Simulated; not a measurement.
Start from `OCC1CO1` and change one atom or group to get `IC1CO1`.

PBE0-D4/def2-TZVP geometries, multiplicity 1. Each molecule was computed in one conformer, which needn't be the lowest.

Elements past krypton have def2 core potentials.

```csv
property,`OCC1CO1`
zero-point energy (PBE0-D4/def2-TZVP) / kJ/mol,240.1
HOMO energy (PBE/def2-TZVPP) / eV,-6.16
HOMO energy (B3LYP/def2-TZVPP) / eV,-7.58
LUMO energy (PBE0/def2-TZVPP) / eV,1.33
LUMO energy (B3LYP/def2-TZVPP) / eV,0.94
HOMO–LUMO gap (PBE0/def2-TZVPP) / eV,9.15
```

(1) What does the change do to each property? (Best estimate.)

Results:

(1) The calculation gave: 
```csv
property,`IC1CO1`,shift
zero-point energy (PBE0-D4/def2-TZVP) / kJ/mol,125.3,-114.8
HOMO energy (PBE/def2-TZVPP) / eV,-6.25,-0.09
HOMO energy (B3LYP/def2-TZVPP) / eV,-7.20,0.38
LUMO energy (PBE0/def2-TZVPP) / eV,-0.92,-2.25
LUMO energy (B3LYP/def2-TZVPP) / eV,-1.18,-2.12
HOMO–LUMO gap (PBE0/def2-TZVPP) / eV,6.51,-2.64
```

With PBE0 the HOMO rises by 0.39 eV and the LUMO falls by 2.25 eV, so the gap narrows by about 2.64 eV. PBE moves the HOMO by -0.09 eV and ωB97M-V by 0.66 eV. The zero-point energy changes by -114.8 kJ/mol with -12 modes.

B3LYP here is the variant with VWN-RPA as its local correlation; programs differ in this.

Spin–orbit coupling is left out; it splits and shifts lone-pair levels of the heavy atoms by tenths of an eV.

Positive LUMOs are unbound, so they and the gaps depend on the basis.

Wall times of runs on species here (7 to 11 atoms): PBE0-D4/def2-TZVPP single point (2 runs), 1.7 to 3.4 s each; B97M-V/def2-TZVPP single point (2 runs), 4.9 to 12 s each; PBE0-D4/def2-TZVP relaxation (2 runs), 17 to 31 s each; PBE0-D4/def2-TZVP vibrational analysis (2 runs), 92 s to 2 min each. They ran on 2 to 4 threads of Arm Neoverse V1 (where recorded). Some hosts were shared, so the times are rough. The program was a development build.
